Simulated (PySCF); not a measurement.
## Finite-field polarisability of Pb²⁺ (lead, charge +2)

[Xe] 4f14 5d10 6s2, closed-shell 1S. Computed with PySCF 2.14 in aug-cc-pwCVDZ-PP with ECP60MDF, with scalar relativity through the core potential. Frozen: 5s2 5p6 5d10. Energy changes in a uniform field (μhartree):

| axis | F (au) | HF | MP2 | CCSD | CCSD(T) |
| --- | --- | --- | --- | --- | --- |
| x | 0.0036 | -98.831 | -96.340 | -95.310 | -95.310 |
| x | 0.0072 | -395.355 | -385.394 | -381.273 | -381.273 |

**Question.** Derive α along x at CCSD(T) from the two fields.

**Answer.** With ΔE = −αF²/2 − γF⁴/24, α = −(16 ΔE(F) − ΔE(2F))/(6F²) = 14.71 bohr³.

**Question.** And the mean polarisability at each level?

**Answer.** HF 15.25, MP2 14.87, CCSD 14.71, CCSD(T) 14.71 bohr³.

A double-zeta set is small for polarisabilities.
